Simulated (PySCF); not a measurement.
A side-by-side comparison of computed properties.

First species: ethylisocyanate, C3H5NO.
Structure used (GFN2-xTB), in Å, numbered top down from 1:
```
atom  x, y, z in Å
C1    -1.092   -0.475    0.065
C2    -0.236    0.780   -0.070
N3     1.143    0.488   -0.236
C4     2.011   -0.292   -0.025
O5     2.982   -0.919    0.077
H6    -2.133   -0.196    0.198
H7    -1.004   -1.091   -0.827
H8    -0.771   -1.062    0.923
H9    -0.543    1.359   -0.945
H10   -0.347    1.413    0.818
```

Second species: 2-methylpentane-1,5-diol, C₆H₁₄O₂.
Geometry (GFN2-xTB, Å), atoms numbered from 1 in this order:
```
atom  x, y, z in Å
C1    -1.0273    1.4209    0.7435
C2    -0.4546    0.5882   -0.4012
C3    -1.3590    0.7219   -1.6376
O4    -2.6678    0.2411   -1.4422
C5    -0.3029   -0.8893   -0.0101
C6     0.8747   -1.1844    0.9216
C7     2.2481   -0.9452    0.2877
O8     2.5933    0.4130    0.1490
H9    -2.0531    1.1199    0.9465
H10   -1.0290    2.4747    0.4747
H11   -0.4434    1.3024    1.6528
H12    0.5270    0.9780   -0.6817
H13   -1.4769    1.7770   -1.8947
H14   -0.8892    0.2106   -2.4914
H15   -2.6167   -0.6928   -1.2111
H16   -1.2184   -1.2267    0.4851
H17   -0.1687   -1.4843   -0.9182
H18    0.8243   -2.2352    1.2158
H19    0.7923   -0.5855    1.8318
H20    2.2721   -1.3544   -0.7250
H21    3.0130   -1.4632    0.8866
H22    2.5519    0.8327    1.0158
```

Levels: PBE0/pcSseg-1 for HOMO energy, LUMO energy and HOMO–LUMO gap. Geometries: GFN2-xTB. Each structure is a single optimised conformer of the isolated species, non-relativistic unless stated. Electronic properties by PySCF.

The conformers computed, where there is a choice (atom-mapped SMILES and torsion angles):
- `[CH3:1][CH2:2][N:3]=[C:4]=[O:5]`: C1–C2–N3–C4 -27°

The conformers of `C[C@H](CO)CCCO` aren't listed.

Values for the first species:

- HOMO energy: -7.97 eV
- LUMO energy: 0.83 eV
- HOMO–LUMO gap: 8.80 eV

**Question.** Estimate the same properties for the second species, and the change in each.

**Answer.** 
```csv
property,first,second,second less first
HOMO energy,-7.97 eV,-7.50 eV,+0.47 eV
LUMO energy,0.83 eV,1.11 eV,+0.28 eV
HOMO–LUMO gap,8.80 eV,8.61 eV,-0.19 eV
```

Timing: of two timed runs behind this (PBE0/pcSseg-1 NMR shielding; inputs of 10 to 22 atoms), the shorter took 14 s of wall time and the longer 32 s, on one thread (processor not recorded).
